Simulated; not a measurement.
Task: Lr50+, 53 electrons, occupied as [Kr] 4d10 4f7. All-electron calculation, Dirac Kohn-Sham, PBE, spin-unpolarised, spherical densities, finite nucleus; open shells fill j = l - 1/2 first; Fermi nuclear charge, rms radius 5.95 fm (estimated from 0.836 A^(1/3) + 0.57 fm). Program: a radial shooting solver on a logarithmic mesh with Libxc functionals. Some entries of the table are withheld. Estimate them.

orbital,occ.,eigenvalue (eV),<r> (bohr),<1/r> (bohr^-1)
1s1/2,2,-155550.1,0.01143,152.6
2s1/2,2,-32218.97,0.04703,39.73
2p1/2,2,-31325.33,0.03731,39.88
2p3/2,4,-24490.22,0.04916,26.02
3s1/2,2,-10056.95,0.1229,14.28
3p1/2,2,(1),(2),(3)
3p3/2,4,(4),(5),(6)
3d3/2,4,-7350.608,0.1157,10.44
3d5/2,6,-7042.732,0.1216,9.794
4s1/2,2,-4194.442,0.2568,6.367
4p1/2,2,(7),0.2523,6.281
4p3/2,4,(8),0.2864,5.026
4d3/2,4,-3199.976,0.2756,4.885
4d5/2,6,-3108.952,0.2847,4.661
4f5/2,6,-2728.889,0.2591,4.469
4f7/2,1,-2700.980,0.2631,4.386

Result: 
(1) 3p1/2 eigenvalue (eV): -9638.373
(2) 3p1/2 <r> (bohr): 0.1144
(3) 3p1/2 <1/r> (bohr^-1): 14.23
(4) 3p3/2 eigenvalue (eV): -8001.499
(5) 3p3/2 <r> (bohr): 0.1351
(6) 3p3/2 <1/r> (bohr^-1): 10.55
(7) 4p1/2 eigenvalue (eV): -3998.600
(8) 4p3/2 eigenvalue (eV): -3503.543

The calculation behind this took 0.12 s on one thread (processor not recorded).
